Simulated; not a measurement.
Values are calculated unless marked as measured or tabulated.
Bh4+, configuration [Rn] 5f14 6d3. Code: a radial shooting solver on a logarithmic mesh with Libxc functionals. Model: scalar-relativistic Kohn-Sham, LDA (Slater exchange, Perdew-Wang correlation), spin-polarised, spherical densities, finite nucleus; open shells are filled with parallel spins first (spin-orbit coupling, left out, can overturn this in heavy ions); Fermi nuclear charge, rms radius 5.97 fm (estimated from 0.836 A^(1/3) + 0.57 fm).

Unscreened Slater integrals over Kohn-Sham orbitals (hartree). They are taken over the spin-up orbitals. Empty in this configuration: 7s.

\begin{tabular}{lr}
integral & value \\ \hline
F0(6d,6d) & 0.49682 \\
F2(6d,6d) & 0.27021 \\
F4(6d,6d) & 0.18264 \\
F0(6d,5f) & 0.61213 \\
F2(6d,5f) & 0.18964 \\
F4(6d,5f) & 0.096376 \\
G1(6d,5f) & 0.075013 \\
G3(6d,5f) & 0.064332 \\
G5(6d,5f) & 0.050964 \\
F0(6d,6p) & 0.56391 \\
F2(6d,6p) & 0.28058 \\
G1(6d,6p) & 0.31458 \\
G3(6d,6p) & 0.19903 \\
F0(6d,6s) & 0.59301 \\
G2(6d,6s) & 0.14880 \\
F0(6d,7s) & 0.42361 \\
G2(6d,7s) & 0.15265 \\
F0(5f,5f) & 1.0918 \\
F2(5f,5f) & 0.55144 \\
F4(5f,5f) & 0.36497 \\
F6(5f,5f) & 0.27007 \\
F0(5f,6p) & 0.79768 \\
F2(5f,6p) & 0.32967 \\
G2(5f,6p) & 0.17618 \\
G4(5f,6p) & 0.13672 \\
F0(5f,6s) & 0.93695 \\
G3(5f,6s) & 0.26222 \\
F0(5f,7s) & 0.48355 \\
G3(5f,7s) & 0.027253 \\
F0(6p,6p) & 0.68567 \\
F2(6p,6p) & 0.37695 \\
F0(6p,6s) & 0.75213 \\
G1(6p,6s) & 0.44945 \\
F0(6p,7s) & 0.45607 \\
G1(6p,7s) & 0.059267 \\
F0(6s,6s) & 0.85509 \\
F0(6s,7s) & 0.47098 \\
G0(6s,7s) & 0.023423 \\
F0(7s,7s) & 0.38410 \\
\end{tabular}

Derived for the open shells (J is the average intra-shell exchange parameter used in DFT+U). 6d: Racah B = F2/49 - 5 F4/441 = 0.003444 hartree, C = 35 F4/441 = 0.01450 hartree, C/B = 4.21, F4/F2 = 0.676, J = (F2 + F4)/14 = 0.03235 hartree.

Run time: the calculation behind this took 0.36 s (wall time) on one thread (processor not recorded).
